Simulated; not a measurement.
One geometry of Si(NMeEt)Me3 (C₆H₁₇NSi), several levels of theory.

```yaml
crystal:
  periodic: [false, false, false]
  atoms:
    - {symbol: Si, position_ang: [-0.162664, -0.296151, -0.931620]}
    - {symbol: N, position_ang: [-0.083543, -0.451413, 0.827234]}
    - {symbol: C, position_ang: [-1.313489, -0.528686, 1.592779]}
    - {symbol: C, position_ang: [1.083326, -0.042140, 1.596650]}
    - {symbol: C, position_ang: [1.154798, 1.452478, 1.944823]}
    - {symbol: H, position_ang: [-1.196528, -1.210451, 2.468566]}
    - {symbol: H, position_ang: [-1.671219, 0.453099, 1.993326]}
    - {symbol: H, position_ang: [-2.135678, -0.939479, 0.971783]}
    - {symbol: H, position_ang: [1.108745, -0.637331, 2.541221]}
    - {symbol: H, position_ang: [2.000756, -0.328705, 1.040335]}
    - {symbol: H, position_ang: [2.041076, 1.675053, 2.574931]}
    - {symbol: H, position_ang: [1.226256, 2.072772, 1.027105]}
    - {symbol: H, position_ang: [0.256831, 1.786186, 2.504397]}
    - {symbol: C, position_ang: [1.596977, -0.386050, -1.614339]}
    - {symbol: H, position_ang: [1.564700, -0.373686, -2.723445]}
    - {symbol: H, position_ang: [2.109336, -1.318850, -1.301699]}
    - {symbol: H, position_ang: [2.217786, 0.474783, -1.292436]}
    - {symbol: C, position_ang: [-0.963452, 1.337090, -1.476769]}
    - {symbol: H, position_ang: [-1.063614, 1.395463, -2.581155]}
    - {symbol: H, position_ang: [-0.363263, 2.208324, -1.142106]}
    - {symbol: H, position_ang: [-1.979677, 1.445445, -1.043344]}
    - {symbol: C, position_ang: [-1.194993, -1.722144, -1.627526]}
    - {symbol: H, position_ang: [-2.252654, -1.678556, -1.295489]}
    - {symbol: H, position_ang: [-0.779937, -2.702257, -1.316281]}
    - {symbol: H, position_ang: [-1.199886, -1.684784, -2.736943]}
basis:
  gaussian: {orbitals: def2-TZVP, initial_orbitals: start.molden}
hamiltonian: {xc: pbe, dispersion: d4}
scf: {omitted_lower_state_checks: [starts]}
output: {orbitals: {seedname: orbitals}}
```

The file start.molden holds the orbitals of an earlier run on this structure, at another level or in another basis.

```sh
$ dft run in.yaml --threads 4 --pin off --events-out ev --progress --plain --max-ram 4787MiB
```

It prints (some lines left out):

```
Functional definition: PBE
2235 factors; their error is unknown
mean field evaluation 1: about -15856.4194 eV, gradient 1.2e1 eV
mean field evaluation 2: about -15856.5843 eV, gradient 1.6e-1 eV
mean field evaluation 4: about -15856.5188 eV, gradient 7.7e-4 eV
mean field -15856.51877527 eV, -582.7163170568 hartree, gradient 2.1e-5 eV, S^2 0.000000; 0 other end points of the search recorded, 0 dependent functions left out
reference -15856.51883684 eV, -582.7163193195 hartree; 37, 37 occupied and 319, 319 virtual orbitals, 2235 factors
Total energy: -15857.16418829 eV, -582.7400355478 hartree
Checks for a lower state left out: starts
```

It took 9.5 s on 4 threads of Intel Xeon on a shared host.

First input, but with `gaussian: {orbitals: 6-31G}`, `hamiltonian: {xc: hf}` (abridged; 2.4 s):

```
Functional definition: HF
mean field -15791.96466069 eV, -580.3439971022 hartree, gradient 5.3e-5 eV, S^2 0.000000
Total energy: -15791.96466069 eV, -580.3439971022 hartree
Checks for a lower state left out: starts
```

First input, but with `hamiltonian: {xc: {name: B3LYP}, dispersion: d4}` (abridged; 17 s):

```
Functional definition: B3LYP
mean field -15872.92290799 eV, -583.3191578150 hartree, gradient 9.8e-6 eV, S^2 0.000000
Total energy: -15873.93648333 eV, -583.3564060217 hartree
Checks for a lower state left out: starts
```

Geometry: PBE-D4/def2-SVP.

B3LYP takes the VWN-RPA correlation.
